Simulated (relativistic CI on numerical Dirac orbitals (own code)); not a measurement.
Method of calculation: Dirac-Coulomb-Breit CI, orbitals from a KLI potential per configuration, QED by a radiative potential, unscaled Slater integrals (own radial code, finite nucleus).

The strongest absorption lines from the ground level of an ion, among the configurations computed and to levels below about 40000 eV (vacuum wavelength in nm, gf): 0.03250 (0.052), 0.03334 (0.00017), 0.03347 (0.06), 0.04057 (0.14), 0.04409 (0.00078), 0.04448 (0.27), 0.13142 (0.54), 3.4682 (0.0053).

**Question.** Which ion is it?
A. Pa⁸⁷⁺
B. Bh¹⁰³⁺
C. Bh¹⁰¹⁺
D. Mc¹¹¹⁺

**Answer.** B. Bh¹⁰³⁺ has 4 electrons and the ground level 2s2 1S_0; the strongest line goes to 2s.2p 1P°_1. The pattern of lines fixes the number of electrons, and along that sequence the line energies rise steadily with the charge (about as its square where n changes within one kind of shell, about linearly where n is kept but much faster in heavy ions where fine structure, which grows about as Z⁴, sets the gap, and irregularly where shells cross), which fixes Z. Configurations outside the model, such as inner-shell arrays, can give stronger lines. At this charge energies of transitions that change n are usually good to better than 1 %, and those within a shell (Δn = 0) to a few per cent.

LS names give the leading component of a level, which can be under half, so a name can repeat, a term be missing and a line seem to break the LS rules.

Run time: the run behind this took 1.1 s of wall time on one thread (processor not recorded).
